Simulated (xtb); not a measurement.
C3H9Al, singlet, at a GFN2-xTB geometry (such geometries of metal compounds can be far from the true shape).

The xtb input:
```
$ xtb mol.xyz --gfn 0 --chrg 0 --uhf 0 --json

# file mol.xyz
13

Al     0.01377557     0.00536366     0.00111920
C     -1.36712124    -1.42328928    -0.17712821
H     -1.44959113    -1.80169766    -1.20166716
H     -2.36933356    -1.07452599     0.09435791
H     -1.15117922    -2.28740004     0.46050578
C     -0.16027256     1.69622682    -1.04309429
H      0.69676512     1.87264152    -1.70193712
H     -0.23101461     2.58097547    -0.40129179
H     -1.05181885     1.69770984    -1.67955486
C      1.56875030    -0.25747259     1.22286490
H      2.24081454     0.60750024     1.22724421
H      2.17645426    -1.12614197     0.94751257
H      1.26311707    -0.42359105     2.26146089
```

Estimate the HOMO-LUMO gap that GFN0-xTB in xtb returns for this input.

4.47 eV

What total energy does GFN0-xTB give?

-12.6179 Eh

What is the computed partial charges in atom order (GFN0-xTB)?

Al1 0.35, C2 -0.55, H3 0.14, H4 0.14, H5 0.15, C6 -0.55, H7 0.14, H8 0.14, H9 0.15, C10 -0.55, H11 0.15, H12 0.14, H13 0.14
